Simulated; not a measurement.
Input:

Input:
```yaml
crystal:
  periodic: [false, false, false]
  atoms:
    - {symbol: Sr, position_ang: [-0.00000000, -0.00000000, -0.33687817]}
    - {symbol: O, position_ang: [0.00000000, 0.00000000, 1.60017132]}
basis:
  gaussian:
    orbitals: STO-3G
magnetization: {spin_polarized: false}
correlation: {method: ccsd_t, electrons: outside_noble_gas}
```

Task: Which total energy does the run end on?

Result: -3172.83783 Eh (CCSD(T)/STO-3G). The basis has 27 functions.

The program cautions that the coupled-cluster amplitudes may be one of several solutions. The T1 diagnostic is 0.11 and the largest doubles amplitude 0.45, and unrestricted orbitals would lower the restricted Hartree–Fock reference, so SrO in this minimal basis lies far outside the single-reference domain of CCSD(T).
